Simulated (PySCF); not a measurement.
# One molecule, many functionals

Compound: C₃H₄GeO.
SMILES: `C#[C][GeH2][CH]=O`

Linear-response calculations in the def2-SVPD basis (PySCF; singlets by full response, triplets Tamm–Dancoff, core orbitals frozen in the response; HF means time-dependent Hartree–Fock). 'Strongest' is the level of largest summed f among the singlets computed (10 roots, of which the last may lack a degenerate partner); it can jump between rows when another state enters that window. S1 is the lowest singlet of each run and needn't be the same state throughout; f(S1) is that of one state. Isolated species at its PBE0-D3(BJ)/def2-SVP geometry (one conformer only). The LDA/def2-SVPD calculation is non-relativistic and has no spin–orbit coupling, an omission that weighs most on germanium.

```json
{"functional": "LDA", "kind": "LDA", "S1 (eV)": "3.08", "f(S1)": "0.001", "strongest (eV)": "6.14", "T1 (eV)": "2.54", "HOMO (eV)": "-6.02", "gap (eV)": "2.79", "ionisation energy, ΔSCF (eV)": "9.17"}
{"functional": "PBE", "kind": "GGA", "S1 (eV)": "3.17", "f(S1)": "0.001", "strongest (eV)": "4.93", "T1 (eV)": "2.53", "HOMO (eV)": "-5.89", "gap (eV)": "2.91", "ionisation energy, ΔSCF (eV)": "9.00"}
{"functional": "B3LYP", "kind": "global hybrid, 20% exact exchange", "S1 (eV)": "3.30", "f(S1)": "0.001", "strongest (eV)": "5.76", "T1 (eV)": "2.67", "HOMO (eV)": "-7.04", "gap (eV)": "4.96", "ionisation energy, ΔSCF (eV)": "9.33"}
{"functional": "PBE0", "kind": "global hybrid, 25% exact exchange", "S1 (eV)": "3.31", "f(S1)": "0.001", "strongest (eV)": "5.94", "T1 (eV)": "2.63", "HOMO (eV)": "-7.24", "gap (eV)": "5.42", "ionisation energy, ΔSCF (eV)": "9.33"}
{"functional": "BHandHLYP", "kind": "global hybrid, 50% exact exchange", "S1 (eV)": "3.44", "f(S1)": "0.001", "strongest (eV)": "6.88", "T1 (eV)": "2.79", "HOMO (eV)": "-8.55", "gap (eV)": "7.92", "ionisation energy, ΔSCF (eV)": "9.45"}
{"functional": "CAM-B3LYP", "kind": "range-separated hybrid", "S1 (eV)": "3.32", "f(S1)": "0.001", "strongest (eV)": "7.18", "T1 (eV)": "2.68", "HOMO (eV)": "-8.60", "gap (eV)": "7.99", "ionisation energy, ΔSCF (eV)": "9.53"}
{"functional": "wB97X-D", "kind": "range-separated hybrid", "S1 (eV)": "3.34", "f(S1)": "0.001", "strongest (eV)": "6.63", "T1 (eV)": "2.74", "HOMO (eV)": "-9.07", "gap (eV)": "9.15", "ionisation energy, ΔSCF (eV)": "9.48"}
{"functional": "LC-wPBE", "kind": "range-separated hybrid", "S1 (eV)": "3.33", "f(S1)": "0.001", "strongest (eV)": "7.72", "T1 (eV)": "2.63", "HOMO (eV)": "-9.84", "gap (eV)": "10.49", "ionisation energy, ΔSCF (eV)": "9.63"}
{"functional": "HF", "kind": "Hartree–Fock", "S1 (eV)": "3.66", "f(S1)": "0.001", "strongest (eV)": "7.98", "T1 (eV)": "2.98", "HOMO (eV)": "-10.56", "gap (eV)": "12.61", "ionisation energy, ΔSCF (eV)": "not settled"}
```

S1 runs from 3.08 eV (LDA) to 3.66 eV (HF), a spread of 0.58 eV, while the orbital gap spreads over 9.8 eV. Along PBE (0%), B3LYP (20%), PBE0 (25%), BHandHLYP (50%), HF (100%) S1 rises with the share of exact exchange. −ε(HOMO) comes closest to its own ΔSCF ionisation energy with LC-wPBE (+0.21 eV) and misses most with LDA (-3.15 eV). 'Not settled' means that the ion's SCF failed to converge or may have ended in another state than the lowest.

Cost: 9 timed runs behind this (inputs of 9 atoms) took 31 to 61 s of wall time each (median 46 s), on one thread of Arm Neoverse V1. For example: TDDFT HF/def2-SVPD, 31 s; TDDFT PBE0/def2-SVPD, 41 s; TDDFT LDA/def2-SVPD, 44 s; TDDFT LC-wPBE/def2-SVPD, 47 s; TDDFT B3LYP/def2-SVPD, 57 s; TDDFT CAM-B3LYP/def2-SVPD, 61 s. This isn't a like-for-like benchmark. The hosts were shared with other jobs.
